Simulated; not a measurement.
Results of a calculation; reference values are marked as such.
Fractional charge and spin in the 6s shell of francium: the spin-up occupation runs from 0 to 1 and the spin-down occupation from 0 to 1; the fullest corner is Fr+, [Xe] 4f14 5d10 6p6 6s(up 1, down 1). Code: a radial shooting solver on a logarithmic mesh with Libxc functionals. Model: scalar-relativistic Kohn-Sham, r2SCAN, spin-polarised, spherical densities, finite nucleus; meta-GGA in the generalised Kohn-Sham scheme; Fermi nuclear charge, rms radius of each element as measured or else 0.836 A^(1/3) + 0.57 fm. Energy (eV) above the fullest corner. The planes named below are the two flat planes that join the four corners, with an edge along up + down = one added electron.

\begin{tabular}{lrrr}
down \ up & 0 & 0.5 & 1 \\ \hline
0 & 91.134 & 63.969 & 39.529 \\
0.5 & 63.969 & 39.905 & 18.486 \\
1 & 39.529 & 18.486 & 0.000 \\
\end{tabular}

Corners above the fullest one (they belong to Fr2+ and the next ion): (up 1, down 0) 39.529 eV, (up 0, down 1) 39.529 eV, (up 0, down 0) 91.134 eV. With half an added electron in each spin the energy lies 0.376 eV from the planes, and with half an added electron in spin up alone -1.362 eV. The planes are only a guide here: the flat-plane condition holds for ground states with one frontier orbital, while this shell lies below other occupied shells, so the corners above the fullest one are inner-hole states and not the ground states of those ions.

Cost: 6 timed runs behind this needed 0.22 to 0.26 s of wall time each (median 0.24 s), on one thread of Arm Neoverse V2. The hosts were shared, so the times are rough.
